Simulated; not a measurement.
Harmonic frequencies (cm⁻¹) at PBE0-D4/def2-TZVP from the program: 123, 137, 193, 201, 224, 292, 362, 392, 508, 551, 618, 688, 706, 769, 791, 802, 847, 889, 905, 936, 959, 1275, 1321, 1391, 1444, 1448, 1568, 1582, 1997, 3056, 3115, 3137, 3156, 3185, 3605, 3700.

Each molecule was computed in one conformer, which needn't be the lowest.

Question: Which molecule is it?
A. `C=C(N)[SiH2][SiH3]`
B. `C=C[SiH2]N[SiH3]`
C. `C[Si]1(N)C[SiH2]1`
D. `NC1=C[SiH2]C1`

Answer: C.

Wall-clock times of runs on species here: PBE0-D4/def2-TZVP vibrational analysis (4 runs), 2.8 to 5.2 min each. They ran on 4 threads of Arm Neoverse V2 or Intel Xeon Platinum 8375C. Shared hosts; development build.
